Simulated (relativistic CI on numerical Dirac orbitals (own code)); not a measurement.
**What each ingredient does to the levels of Fl XCI**

Base calculation: Dirac-Coulomb-Breit CI, KLI orbitals optimised for each configuration, QED by a radiative potential, unscaled Slater integrals.

Configuration list (outside the closed core [Ne]): 3s2 3p6 3d6, 3s2 3p5 3d7, 3s2 3p4 3d8, 3s 3p6 3d7, 3p6 3d8, 3s2 3p6 3d5 4s, 3s 3p5 3d8, 3s2 3p6 3d5 4p, 3s2 3p6 3d5 4d, 3s2 3p4 3d7 4s, 3s2 3p5 3d6 4s, 3s2 3p6 3d5 4f, 3s2 3p6 3d4 4s2, 3s2 3p4 3d7 4p, 3s2 3p5 3d6 4p, 3s2 3p6 3d4 4s 4p, 3s2 3p4 3d7 4d, 3s 3p5 3d7 4s, 3s2 3p6 3d5 5s, 3s2 3p5 3d5 4s2, 3s2 3p6 3d5 5p, 3s 3p6 3d6 4s, 3s2 3p6 3d5 5f, 3s 3p6 3d6 4p, 3p6 3d7 4s, 3s2 3p6 3d5 6s, 3s 3p6 3d5 4s2, 3s2 3p6 3d5 6p, 3p6 3d6 4s2. Levels of other configurations are missing.

Variants: (1) QED terms removed; (2) Breit term removed. Shifts of the energy above 3s2 3p6 3d6 3F_4, in eV, for the lowest level and the first level of each name with at least 55 % of one term (blank where a level changes its place among those of its configuration and J or its character, or is not in the variant):

```tsv
Level	Base	Δ(1)	Δ(2)
3s2 3p6 3d6 3F_4	0.00	0.00	0.00
3s2 3p6 3d6 3P_0	55.20	+0.01	-7.30
3s2 3p6 3d6 3H_6	530.87	-1.00	+16.96
3s2 3p6 3d6 3G_5	533.24	-1.00	+13.20
3s2 3p6 3d6 3F_3	581.30	-0.99	+6.38
3s2 3p6 3d6 3P_1	582.97	-0.99	+2.46
3s2 3p6 3d6 5D_2	1055.95	-2.00	+12.49
3s2 3p6 3d6 5D_0	1060.39	-2.00	+10.68
3s2 3p6 3d6 3H_5	1067.03	-2.00	+21.51
3s2 3p6 3d6 1I_6	1069.13	-2.00	+26.19
3s2 3p5 3d7 3P°_0	1127.30	+5.55	+8.41
3s2 3p5 3d7 3F°_4	1155.38	+5.55	+9.46
3s2 3p6 3d6 1S_0	1186.43	-1.98	+8.50
3s2 3p5 3d7 5G°_5	1639.29	+4.55	+21.86
```

At this charge energies of transitions that change n are usually good to better than 1 %, and those within a shell (Δn = 0) to a few per cent.

Ionisation energy from the two ground configurations alone: base 13733.1 eV; Breit term removed 13743.8 eV.

LS names give the leading component of a level, which can be under half, so a name can repeat, a term be missing and a line seem to break the LS rules.

Cost: 3 timed runs behind this took 15 to 19 s of wall time each, on one thread (processor not recorded).
